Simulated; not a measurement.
Molecule: ZrO3, charge 0, multiplicity 1. 
Coordinates optimised at B3LYP-D3(BJ)/def2-TZVP:
SMILES: [O]=[Zr]1[O][O]1
```xyz
4

Zr     0.0277    -0.2201     0.3424
O     -0.0581    -1.6591    -0.6711
O      0.7036     1.3783    -0.5815
O     -0.7841     1.3810    -0.4594
```

Property: vertical ionisation energy (to the doublet state of charge +1; each state is the SCF solution reached for its spin; for the doublet the Hartree-Fock reference is unstable and T1 is 0.036; for the singlet T1 is 0.030), in eV. Open shells are spin-unrestricted. No spin-orbit coupling. Past Kr the def2 sets carry scalar-relativistic core potentials. 

```tsv
level	program	vertical ionisation energy (eV)
SVWN5/def2-TZVPD	unnamed code	[?]
PBE/def2-TZVPD	unnamed code	8.92
r2SCAN/def2-TZVPD	unnamed code	8.95
B3LYP/def2-TZVPD	unnamed code	[?]
BHLYP/def2-TZVPD	unnamed code	9.16
CAM-B3LYP/def2-TZVPD	unnamed code	9.26
wB97M-V/def2-TZVPD	unnamed code	9.17
wB97X-V/def2-TZVPD	unnamed code	9.13
```

Q: Fill in the missing entries.

A: 
- SVWN5/def2-TZVPD, vertical ionisation energy (eV): 9.24
- B3LYP/def2-TZVPD, vertical ionisation energy (eV): 9.18
